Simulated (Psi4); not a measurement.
Cl2, charge +1, doublet, at a GFN2-xTB geometry (a state made from the parent by changing its charge; the spin is typed, not shown lowest); TPSS/6-31G (Psi4).

A correct input:

Input for Psi4:
```
memory 2 GB

molecule mol {
1 2
  Cl   -0.000000   -0.000000   -0.980432
  Cl    0.000000    0.000000    0.980432
}

set basis 6-31g
set reference uks

energy('tpss')
print_variables()
```

It converges to -919.88882 Eh.

Edit:
```diff
 1 2
-  Cl   -0.000000   -0.000000   -0.980432
-  Cl    0.000000    0.000000    0.980432
+Cl   -0.00000000   -0.00000000
+Cl    0.00000000    0.00000000    0.98043196
 }
```

Predict the outcome of the edited job.

The z coordinate of atom 1 was lost. The program stops before any SCF cycle: `qcelemental.exceptions.MoleculeFormatError: Unprocessable Molecule remnants under [psi4, xyz, xyz+, psi4+]:`.

Edit:
```diff
 set reference uks
+set max_iter df
```

What does the program do after this edit?

An option was typed that Psi4 doesn't have. The program stops before any SCF cycle: `Fatal Error: MAX_ITER is not a valid option.`.

Edit:
```diff
-energy('tpss')
+energy('tsps')
 print_variables()
```

What does the program do after this edit?

The functional is misspelt as tsps. The program stops before any SCF cycle: `psi4.driver.p4util.exceptions.MissingMethodError: Method=tsps is not available for any derivative level. Did you mean? tpss`.

Edit:
```diff
 1 2
-  Cl   -0.000000   -0.000000   -0.980432
-  Cl    0.000000    0.000000    0.980432
+Cl   -0.00000000   -0.00000000   -0.98043196
+Cl   -0.00000000   -0.00000000   -0.98043196
+Cl    0.00000000    0.00000000    0.98043196
 }
```

Predict the outcome of the edited job.

The line of atom 1 was pasted twice. The program stops before any SCF cycle: `qcelemental.exceptions.ValidationError: Following atoms are too close: [(0, np.int64(1), np.float64(0.0))]`.
